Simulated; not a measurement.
Reactions of CH8AlBOSi, SMILES `CO[B]([AlH2])[SiH3]`.

Gas-phase electronic energies from the program, PBE0-D4/def2-TZVP geometries. CBS: MP2 limit from def2 TZ/QZ plus the TZ coupled-cluster correction, frozen cores. This one scheme is used for every species. Elements past krypton have def2 core potentials. For I outer-core shells are correlated without core-valence functions, which leaves a few kJ/mol of doubt a bond. One conformer a species, not always the lowest. Close contacts that the SMILES don't draw, and that count in the energies: S···Al 2.53 Å in `F[SiH]([AlH2])S`.

```json
{"reaction": "`CO[B]([AlH2])[SiH3]` + `C[SiH2]B(F)S` → `C[SiH2][B]([AlH2])[SiH3]` + `COB(F)S`", "CCSD(T)/CBS(def2) (kcal/mol)": "?"}
{"reaction": "`CO[B]([AlH2])[SiH3]` + `FB(S)O[SiH3]` → `[AlH2][B]([SiH3])O[SiH3]` + `COB(F)S`", "CCSD(T)/CBS(def2) (kcal/mol)": "1.5"}
{"reaction": "`CO[B]([AlH2])[SiH3]` + `CBC` → `COB[SiH3]` + `CB[CH2][AlH2]`", "CCSD(T)/CBS(def2) (kcal/mol)": "-17.1"}
{"reaction": "`CO[B]([AlH2])[SiH3]` + `F[SiH](S)I` → `COB([SiH3])I` + `F[SiH]([AlH2])S`", "CCSD(T)/CBS(def2) (kcal/mol)": "-5.9"}
{"reaction": "`CO[B]([AlH2])[SiH3]` + `CCN` → `CC[NH][AlH2]` + `COB[SiH3]`", "CCSD(T)/CBS(def2) (kcal/mol)": "-33.7"}
```

**Question.** Fill in the missing values. (Best estimate.)

**Answer.** Computed: `CO[B]([AlH2])[SiH3]` + `C[SiH2]B(F)S` → `C[SiH2][B]([AlH2])[SiH3]` + `COB(F)S`: -6.7 kcal/mol.

Largest T1 diagnostic: 0.015, for `CO[B]([AlH2])[SiH3]`.

Wall-clock times of runs on species here (6 to 15 atoms): PBE0-D4/def2-TZVP relaxation (14 runs), 7.5 s to 2.2 min each on 2 to 4 threads, plus one NVIDIA H100 GPU for one of the runs; PBE0-D4/def2-TZVP vibrational analysis (10 runs), 47 s to 3.7 min each on 2 to 4 threads. They ran on various AMD EPYC, Arm Neoverse and Intel Xeon processors (where recorded). Some hosts and some GPUs were shared, and the program was a development build.
